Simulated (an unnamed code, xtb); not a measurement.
One start relaxed at several levels (xtb for GFN2-xTB, else the unnamed code in def2-TZVP; the unnamed code runs restricted): GaBr3, start shape: trigonal planar.

```xyz
4

Ga     0.0000     0.0000     0.0000
Br    -0.1309     1.8251    -1.6752
Br    -1.9747    -0.5424     1.4003
Br     2.1057    -1.2827     0.2749
```
Charge 0, spin multiplicity 1.

Bonds are judged by distance (1.2 times the sum of covalent radii, 1.32 for bridging hydrogen, 1.5 where pieces are held stiffly; atoms across a flat four-ring of two O, N, S or halogen bridges, and doubly bridged s-block atoms, are not joined).

```json
[
 {"level": "GFN2-xTB", "first stationary point": "minimum", "lowering from it (kcal/mol)": "0.0", "final structure": "same bonds, trigonal planar", "point group": "D3h", "Br–Ga bonds (Å)": "2.294", "lowest mode (cm⁻¹)": "68", "rough cost (core-s, shared machine)": "-"},
 {"level": "PBE", "first stationary point": "minimum", "lowering from it (kcal/mol)": "0.0", "final structure": "same bonds, trigonal planar", "point group": "D3h", "Br–Ga bonds (Å)": "2.283", "lowest mode (cm⁻¹)": "77", "rough cost (core-s, shared machine)": "70"},
 {"level": "PBE0", "first stationary point": "minimum", "lowering from it (kcal/mol)": "0.0", "final structure": "same bonds, trigonal planar", "point group": "D3h", "Br–Ga bonds (Å)": "2.263", "lowest mode (cm⁻¹)": "81", "rough cost (core-s, shared machine)": "200"}
]
```
